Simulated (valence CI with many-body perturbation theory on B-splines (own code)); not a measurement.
**E1 line list for Bk LXVI**

Computed by relativistic CI+MBPT: four valence electrons over a frozen Dirac-Fock core [Ar] 3d10, a basis of 11 s, 11 p, 10 d, 8 f, 5 g, 2 h functions for each j, with the one-electron correlation potential Σ1, the two-electron term Σ2, the three-electron term Σ3, Breit, model QED; selected CI, second order for the rest, scaled by the run's own slope (own B-spline code, finite nucleus).

No measured spectrum was set against this ion. As an estimate, large intervals hold to a few tenths of a per cent, small ones and those within an open d or f shell to about a per cent. Among the levels kept, up to 570 cm⁻¹ of a level comes from second order outside the variational space, and about a tenth of that is noise between levels of different J, which matters for small intervals.

Lines 201 to 250 of 579 in falling wavelength, among levels below 1688.8 eV, chosen from the strongest by gf and those to the six lowest levels. Wavelengths and rates use the calculated energies. Electric multipoles are in the length gauge, E1 and E2 with the static RPA response of the core. Weak lines are less certain than strong ones. Lines between different terms over intervals too small for the method are left out, as are lines whose strength nearly cancels. The highest levels of a list are the least certain.

Levels are named by their leading jj configuration (3d3/2^4 stands for four electrons in 3d with j = 3/2), which in mixed levels can hold well under half, so a name can repeat and another be missing. Letters in brackets count levels of one name in rising energy.

```
λ vac (Å)                           Upper                           Lower   A (s⁻¹)  log gf  Branch %
    37.39          (4s^2 4d3/2 4d5/2) J=2          (4s^2 4p3/2 4d3/2) J=2  5.76e+11   -0.22       6.5
    37.34          (4s^2 4p1/2 4f5/2) J=2          (4s^2 4p1/2 4d3/2) J=1  5.12e+11   -0.27      70.6
    37.32      (4s 4p1/2 4d5/2^2) J=4 [b]  (4s 4p1/2 4p3/2 4d5/2) J=4 [c]  4.21e+11   -0.10      14.1
    37.31  (4s 4p1/2 4d3/2 4d5/2) J=2 [a]  (4s 4p1/2 4p3/2 4d3/2) J=2 [a]  4.77e+11   -0.30      35.7
    37.31  (4s 4p1/2 4p3/2 4f5/2) J=2 [c]  (4s 4p1/2 4p3/2 4d3/2) J=1 [d]  5.02e+11   -0.28       9.0
    37.30          (4s 4p1/2^2 4d5/2) J=3          (4s 4p1/2^2 4p3/2) J=2  8.69e+11    0.10      92.2
    37.23  (4s 4p1/2 4p3/2 4d5/2) J=1 [c]      (4s 4p1/2 4p3/2^2) J=1 [a]  9.80e+11   -0.21      27.9
    37.21  (4s 4p1/2 4d3/2 4d5/2) J=2 [a]  (4s 4p1/2 4p3/2 4d3/2) J=1 [a]  3.46e+11   -0.44      25.9
    37.19              (4s^2 4d5/2^2) J=0          (4s^2 4p3/2 4d5/2) J=1  2.31e+12   -0.32      98.0
    37.18      (4s 4p1/2 4d5/2^2) J=3 [a]  (4s 4p1/2 4p3/2 4d5/2) J=2 [b]  2.28e+11   -0.48       9.7
    37.17  (4s 4p1/2 4p3/2 4d5/2) J=2 [c]      (4s 4p1/2 4p3/2^2) J=2 [b]  2.02e+11   -0.68       3.6
    37.17  (4s 4p1/2 4p3/2 4d5/2) J=4 [b]          (4s 4p1/2 4p3/2^2) J=3  6.22e+11    0.06      43.7
    37.10      (4s 4p1/2 4d5/2^2) J=3 [a]  (4s 4p1/2 4p3/2 4d5/2) J=4 [b]  1.24e+11   -0.75       5.3
    37.10          (4s^2 4d3/2 4d5/2) J=1          (4s^2 4p3/2 4d3/2) J=1  5.89e+11   -0.44       5.3
    37.09  (4s 4p1/2 4p3/2 4d5/2) J=2 [b]          (4s 4p1/2 4p3/2^2) J=3  2.15e+11   -0.65       8.2
    37.09  (4s 4p1/2 4p3/2 4f5/2) J=1 [c]  (4s 4p1/2 4p3/2 4d3/2) J=0 [b]  5.26e+11   -0.49       9.0
    37.09          (4s^2 4d3/2 4f5/2) J=2              (4s^2 4d3/2^2) J=2  4.03e+11   -0.38       3.7
    37.09          (4s^2 4d3/2 4d5/2) J=1          (4s^2 4p3/2 4d3/2) J=0  4.85e+11   -0.52       4.3
    37.07      (4s 4p1/2 4d5/2^2) J=2 [a]  (4s 4p1/2 4p3/2 4d5/2) J=3 [a]  2.18e+11   -0.65       9.2
    37.06          (4s^2 4p3/2 4d5/2) J=1              (4s^2 4p3/2^2) J=0  1.16e+12   -0.15      83.9
    37.06          (4s^2 4p1/2 4d5/2) J=2          (4s^2 4p1/2 4p3/2) J=1  1.03e+12    0.03      88.0
    37.04  (4s 4p1/2 4d3/2 4d5/2) J=3 [d]  (4s 4p1/2 4p3/2 4d3/2) J=2 [c]  2.12e+11   -0.52       2.2
    37.01  (4s 4p1/2 4p3/2 4d5/2) J=2 [c]      (4s 4p1/2 4p3/2^2) J=1 [a]  6.44e+11   -0.18      11.5
    37.01  (4s 4p1/2 4d3/2 4d5/2) J=2 [d]  (4s 4p1/2 4p3/2 4d3/2) J=1 [c]  2.86e+11   -0.53       3.7
    36.99  (4s 4p1/2 4p3/2 4d5/2) J=3 [d]      (4s 4p1/2 4p3/2^2) J=2 [b]  1.57e+12    0.35      26.1
    36.95       (4p1/2^2 4p3/2 4d5/2) J=3           (4p1/2^2 4p3/2^2) J=2  1.55e+12    0.35      36.1
    36.94  (4s 4p1/2 4p3/2 4d5/2) J=2 [d]      (4s 4p1/2 4p3/2^2) J=1 [b]  1.26e+12    0.11      17.0
    36.89  (4s 4p1/2 4d3/2 4d5/2) J=1 [a]  (4s 4p1/2 4p3/2 4d3/2) J=1 [a]  5.57e+11   -0.47      41.4
    36.89  (4s 4p1/2 4d3/2 4d5/2) J=1 [a]  (4s 4p1/2 4p3/2 4d3/2) J=0 [a]  4.78e+11   -0.53      35.5
    36.88  (4s 4p1/2 4p3/2 4d5/2) J=1 [b]          (4s 4p1/2 4p3/2^2) J=0  6.45e+11   -0.40      20.2
    36.82  (4s 4p1/2 4p3/2 4f7/2) J=4 [a]  (4s 4p1/2 4p3/2 4d3/2) J=3 [c]  8.75e+10   -0.80       2.2
    36.77  (4s 4p1/2 4p3/2 4d5/2) J=3 [a]      (4s 4p1/2 4p3/2^2) J=2 [a]  1.04e+12    0.17      68.4
    36.77  (4s 4p1/2 4p3/2 4f5/2) J=1 [b]  (4s 4p1/2 4p3/2 4d3/2) J=1 [c]  2.81e+11   -0.77      14.0
    36.73      (4s 4p1/2 4d5/2^2) J=3 [b]  (4s 4p1/2 4p3/2 4d5/2) J=3 [c]  3.41e+11   -0.32      10.4
    36.69      (4s 4p1/2 4d5/2^2) J=3 [a]  (4s 4p1/2 4p3/2 4d5/2) J=3 [b]  6.13e+11   -0.06      26.2
    36.69  (4s 4p1/2 4p3/2 4d5/2) J=2 [d]      (4s 4p1/2 4p3/2^2) J=2 [b]  2.24e+11   -0.65       3.0
    36.68  (4s 4p1/2 4p3/2 4f5/2) J=3 [b]  (4s 4p1/2 4p3/2 4d3/2) J=2 [c]  6.33e+11   -0.05      11.8
    36.64  (4s 4p1/2 4d3/2 4d5/2) J=2 [d]  (4s 4p1/2 4p3/2 4d3/2) J=1 [b]  4.12e+11   -0.38       5.3
    36.63  (4s 4p1/2 4p3/2 4f7/2) J=2 [a]  (4s 4p1/2 4p3/2 4d3/2) J=1 [d]  2.11e+11   -0.67       6.5
    36.62          (4s^2 4d3/2 4f5/2) J=1              (4s^2 4d3/2^2) J=0  4.92e+11   -0.53       4.5
    36.58  (4s 4p1/2 4p3/2 4f5/2) J=1 [b]  (4s 4p1/2 4p3/2 4d3/2) J=2 [c]  2.94e+11   -0.75      14.6
    36.53  (4s 4p1/2 4p3/2 4d5/2) J=2 [d]      (4s 4p1/2 4p3/2^2) J=1 [a]  4.74e+11   -0.32       6.4
    36.51          (4s^2 4p3/2 4f5/2) J=3          (4s^2 4p3/2 4d3/2) J=2  1.26e+12    0.25      26.5
    36.46          (4s^2 4p3/2 4f5/2) J=2          (4s^2 4p3/2 4d3/2) J=1  9.40e+11   -0.03      27.7
    36.45          (4s 4p1/2 4d5/2^2) J=0  (4s 4p1/2 4p3/2 4d5/2) J=1 [a]  8.43e+11   -0.78      40.0
    36.42      (4s 4p1/2 4d5/2^2) J=2 [b]  (4s 4p1/2 4p3/2 4d5/2) J=2 [b]  5.20e+11   -0.29      19.4
    36.39  (4s 4p1/2 4p3/2 4f5/2) J=3 [b]  (4s 4p1/2 4p3/2 4d3/2) J=3 [b]  1.24e+11   -0.77       2.3
    36.32  (4s 4p1/2 4p3/2 4f7/2) J=4 [a]  (4s 4p1/2 4p3/2 4d3/2) J=3 [b]  6.90e+11    0.09      17.1
    36.31          (4s^2 4p3/2 4f5/2) J=1          (4s^2 4p3/2 4d3/2) J=0  4.06e+11   -0.62      46.5
    36.24  (4s 4p1/2 4p3/2 4f5/2) J=3 [d]  (4s 4p1/2 4p3/2 4d3/2) J=2 [d]  1.15e+12    0.20      15.7
```

Run time: the calculation behind this took 2.8 min of wall time on one thread of Arm Neoverse V1. The host was shared, so the time is rough.
